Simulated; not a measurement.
Reactions of Cl$_{2}$H$_{4}$O$_{2}$Si$_{2}$ (`O[SiH2][Si](O)(Cl)Cl`).

Program: an electronic-structure code. Geometries: PBE0-D4/def2-TZVP. ΔE: electronic, gas phase. CBS: MP2 limit from def2 TZ/QZ plus the TZ coupled-cluster correction, frozen cores. This one scheme is used for every species. Functionals use def2-TZVPP. Each species was taken in one conformer, which may not be the lowest.

```json
{"reaction": "`O[SiH2][Si](O)(Cl)Cl` + H–F → `O[SiH2][Si](F)(Cl)Cl` + H₂O", "PBE-D4 (eV)": "-0.30", "CCSD(T)/CBS(def2) (eV)": "-0.32"}
{"reaction": "`O[SiH2][Si](O)(Cl)Cl` + H₂ → `O[SiH2][SiH](O)Cl` + HCl", "PBE-D4 (eV)": "0.97", "CCSD(T)/CBS(def2) (eV)": "0.94"}
{"reaction": "`O[SiH2][Si](O)(Cl)Cl` + `N[Si](Cl)(Cl)[Si](N)(Cl)Cl` → `O[SiH](Cl)[Si](O)(Cl)Cl` + `N[SiH](Cl)[Si](N)(Cl)Cl`", "PBE-D4 (eV)": "-0.14", "CCSD(T)/CBS(def2) (eV)": "-0.14"}
{"reaction": "`O[SiH2][Si](O)(Cl)Cl` + `OC(O)F` → `O[SiH2][Si](F)(Cl)Cl` + `OC(O)O`", "PBE-D4 (eV)": "-0.25", "CCSD(T)/CBS(def2) (eV)": "-0.31"}
{"reaction": "`O[SiH2][Si](O)(Cl)Cl` + `CC(O)=S` → `CC(=S)O[SiH2]O` + `O[SiH](Cl)Cl`", "PBE-D4 (eV)": "-0.59", "CCSD(T)/CBS(def2) (eV)": "-0.90"}
{"reaction": "`O[SiH2][Si](O)(Cl)Cl` + H–F → `O[SiH2]F` + `O[SiH](Cl)Cl`", "PBE-D4 (eV)": "-1.42", "CCSD(T)/CBS(def2) (eV)": "-1.69"}
{"reaction": "`O[SiH2][Si](O)(Cl)Cl` + `O[SiH](S)Cl` → `O[Si](O)(Cl)Cl` + `O[SiH2][SiH](S)Cl`", "PBE-D4 (eV)": "-0.07", "CCSD(T)/CBS(def2) (eV)": "-0.08"}
{"reaction": "`O[SiH2][Si](O)(Cl)Cl` → `Cl[Si]Cl` + `O[SiH2]O`", "PBE-D4 (eV)": "1.43", "CCSD(T)/CBS(def2) (eV)": "1.40"}
{"reaction": "`O[SiH2][Si](O)(Cl)Cl` + `O[SiH2]C[Si](O)(F)F` → `O[SiH2]C[Si](O)(Cl)Cl` + `O[SiH2][Si](O)(F)F`", "PBE-D4 (eV)": "0.10", "CCSD(T)/CBS(def2) (eV)": "0.09"}
{"reaction": "`O[SiH2][Si](O)(Cl)Cl` → `O[Si](Cl)(Cl)O[SiH3]`", "PBE-D4 (eV)": "-1.11", "CCSD(T)/CBS(def2) (eV)": "-1.43"}
```

Largest T1 diagnostic: 0.017, for `CC(O)=S`.

Wall-clock times of runs on species here (2 to 13 atoms): PBE0-D4/def2-TZVPP single point (25 runs), 0.05 to 8.5 s each on 2 to 4 threads, plus one NVIDIA H100 GPU for 8 of the runs; PBE0-D4/def2-TZVP vibrational analysis (13 runs), 0.15 s to 3.4 min each on 2 to 4 threads. They ran on various AMD EPYC, Arm Neoverse and Intel Xeon processors (where recorded). Some hosts and some GPUs were shared, and the program was a development build.
